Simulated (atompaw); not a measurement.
# Logarithmic derivatives: curium, PAW (atompaw)

atompaw 4.2.0.5 input, output lines left out:

```
Cm 96
GGA-PBE scalarrelativistic loggrid 2001 logderivrange -3 5 201
7 7 6 5 0 0
7 0 1.75
7 1 0
6 2 1
5 3 7
0 0 0
c
c
c
c
c
c
v
c
c
c
c
c
v
c
c
c
v
c
v
3
3.00 2.30 2.60 2.10
y
1.25
n
y
1.6
n
y
0.5
n
y
2.1
n
custom polynom2 7 10 vanderbiltortho besselshape
4 0 ultrasoft
3.00
3.00
3.00
3.00
3.00
3.00
1.60
1.60
```

The phase is arctan(r·u′/u) with u = r·R(r), unwrapped; energies in Ry, scanned from -3 to 5 Ry. A pole is an energy at which the radial function vanishes at the test radius. The pseudo phase is shifted by a multiple of π to meet the all-electron one at the reference energy, and phase errors are pseudo minus all-electron; the curves can meet again beyond the range given. Levels narrower than the energy grid can be missing from the lists of poles. Where the grid stepped over a known ghost or core level, its pole and its step of π were put in at the level’s energy.

For each channel, where are the poles, and over which energies does the pseudopotential scatter like the atom?

| channel | radius (bohr) | reference energy (Ry) | poles, all-electron | poles, pseudo | unbroken range about the reference energy with phases within 0.05 rad | phase error 1 Ry above the reference energy (rad) |
| --- | --- | --- | --- | --- | --- | --- |
| s | 3.02 | -0.43 | 1.90 | -0.83, 1.89 | -0.8 to 3.9 | +0.000 |
| p | 3.02 | -0.16 | -1.86, 3.71 | -1.40, 3.71 | -1.2 to 5.0 | +0.005 |
| d | 3.02 | -0.25 | 0.63 | 0.63 | below 2.9 | +0.000 |
| f | 3.02 | -0.61 | -0.55, 3.59 | -0.55, 3.69 | below 4.9 | +0.006 |

Note: ghost states, extra bound levels that the all-electron valence spectrum of the same l lacks: p at -20.2 eV, s at -11.3 eV. A true bound ghost makes a file unfit for plane-wave use.

Phases in the d channel:

| E (Ry) | all-electron | pseudo |
| --- | --- | --- |
| -3.00 | 1.364 | 1.365 |
| -2.52 | 1.341 | 1.341 |
| -2.04 | 1.306 | 1.307 |
| -1.56 | 1.249 | 1.249 |
| -1.08 | 1.129 | 1.130 |
| -0.60 | 0.695 | 0.695 |
| -0.12 | -1.004 | -1.004 |
| 0.36 | -1.480 | -1.480 |
| 0.84 | -1.622 | -1.622 |
| 1.32 | -1.714 | -1.713 |
| 1.80 | -1.810 | -1.809 |
| 2.28 | -1.966 | -1.961 |
| 2.76 | -2.373 | -2.348 |
| 3.24 | -3.590 | -3.524 |
| 3.72 | -4.273 | -4.251 |
| 4.20 | -4.479 | -4.470 |
| 4.68 | -4.573 | -4.570 |

The atompaw run behind this took 9.5 s of wall time on one thread (processor not recorded).
